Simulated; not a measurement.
Reactions of Ge$_{2}$H$_{12}$Si$_{3}$ (`[SiH3][GeH2][SiH2][SiH2][GeH3]`).

Computed with an electronic-structure code on PBE0-D4/def2-TZVP structures; ΔE is electronic, products minus reactants. CCSD(T)/CBS adds triple-zeta CCSD(T) − MP2 to the extrapolated MP2 energy (def2 sets, frozen cores). This one scheme is used for every species. Functionals use def2-TZVPP. For Ga, Ge outer-core shells are correlated without core-valence functions, which leaves a few kJ/mol of doubt a bond. Scalar relativity is left out up to krypton. One conformer a species, not always the lowest.

```csv
reaction,ωB97M-V (kJ/mol)
`[SiH3][GeH2][SiH2][SiH2][GeH3]` + `[SiH3][GeH2][B](Cl)Cl` → `ClB(Cl)[SiH2][GeH3]` + `[SiH3][GeH2][SiH2][GeH2][SiH3]`,-7
`[SiH3][GeH2][SiH2][SiH2][GeH3]` + `[SiH3][SiH3]` → `[SiH3][SiH2][SiH2][SiH2][GeH3]` + `[SiH3][GeH3]`,16
`[SiH3][GeH2][SiH2][SiH2][GeH3]` + `[NH2][GaH2]` → `[GaH2][NH][SiH2][SiH2][GeH3]` + `[SiH3][GeH3]`,-24
`[SiH3][GeH2][SiH2][SiH2][GeH3]` + SiH₄ → `[SiH3][SiH2][SiH2][GeH3]` + `[SiH3][GeH3]`,25
`[SiH3][GeH2][SiH2][SiH2][GeH3]` + `[SiH3]S` → `[SiH3][GeH2][SiH3]` + `S[SiH2][SiH2][GeH3]`,8
`[SiH3][GeH2][SiH2][SiH2][GeH3]` + `C#C` → `C#[C][GeH2][SiH3]` + `[SiH3][SiH2][GeH3]`,14
`[SiH3][GeH2][SiH2][SiH2][GeH3]` + `F[SiH3]` → `F[SiH2][GeH2][SiH3]` + `[SiH3][SiH2][GeH3]`,16
`[SiH3][GeH2][SiH2][SiH2][GeH3]` + `N[CH2][GeH2][SiH3]` → `NC[SiH2][GeH3]` + `[SiH3][GeH2][SiH2][GeH2][SiH3]`,-24
`[SiH3][GeH2][SiH2][SiH2][GeH3]` + H₂O → `O[SiH2][GeH3]` + `[SiH3][GeH2][SiH3]`,-65
`[SiH3][GeH2][SiH2][SiH2][GeH3]` + `CF` → `F[SiH2][GeH2][SiH3]` + `C[SiH2][GeH3]`,-198
```

**Question.** Give the CCSD(T)/CBS values in the same order. (Best estimate.)

**Answer.** The calculation gave: -5, 16, -21, 25, 8, 16, 19, -21, -56, -196 kJ/mol.

Largest T1 diagnostic: 0.014, for `[NH2][GaH2]`.

Wall-clock times of runs on species here (3 to 17 atoms): PBE0-D4/def2-TZVPP single point (25 runs), 0.2 to 7 s each on 2 to 8 threads, plus one NVIDIA H100 GPU for 6 of the runs; PBE0-D4/def2-TZVP vibrational analysis (15 runs), 0.8 s to 3.3 min each on 2 to 8 threads, plus one NVIDIA H100 GPU for one of the runs. They ran on various AMD EPYC, Arm Neoverse and Intel Xeon processors (where recorded). Some hosts and some GPUs were shared with other jobs. The program was a development build.
